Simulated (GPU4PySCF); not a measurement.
Cr(Bz)2 (C12H12Cr), SMILES [Cr].c1ccccc1.c1ccccc1 (of its parts, which are bonded in the computed structure), neutral, multiplicity 1.

Coordinates come from a r2SCAN-D4/def2-TZVP optimisation. The multiplicity is an assumed one; no other spin state was optimised. The isomer is the one that the SMILES or the coordinates give; other isomers of the formula were not compared.

These are TDA-PBE/def2-SVPD in GPU4PySCF values and carry that method's errors.

Vertical excitations; the highest root listed may be one member of a degenerate set. Isolated molecule, no solvent.

Computed excitation energies, oscillator strengths and character:
```csv
state,energy (eV),λ (nm),f,main pairs
S1,2.02,615,0.000,HOMO→LUMO (degenerate set)
S2,2.02,615,0.000,HOMO→LUMO+1 (degenerate set)
S3,2.60,477,0.000,HOMO→LUMO+2 (degenerate set)
S4,2.60,477,0.000,HOMO→LUMO+3 (degenerate set)
S5,2.75,450,0.000,HOMO→LUMO+4 98 %
S6,3.21,386,0.065,HOMO→LUMO+7 (degenerate set)
S7,3.22,386,0.065,HOMO→LUMO+8 (degenerate set)
S8,3.25,382,0.000,"HOMO−1→LUMO 50 %, HOMO−2→LUMO+1 50 %"
S9,3.36,369,0.000,"HOMO−1→LUMO+1, HOMO−2→LUMO (degenerate set)"
S10,3.36,369,0.000,"HOMO−2→LUMO+1, HOMO−1→LUMO (degenerate set)"
S11,3.43,361,0.000,HOMO→LUMO+5 (degenerate set)
S12,3.43,361,0.000,HOMO→LUMO+6 (degenerate set)
T1,1.92,647,0,HOMO→LUMO+2 (degenerate set)
T2,1.92,647,0,HOMO→LUMO+3 (degenerate set)
T3,1.98,625,0,HOMO→LUMO (degenerate set)
T4,1.98,625,0,HOMO→LUMO+1 (degenerate set)
```
Triplets are in the Tamm–Dancoff approximation.
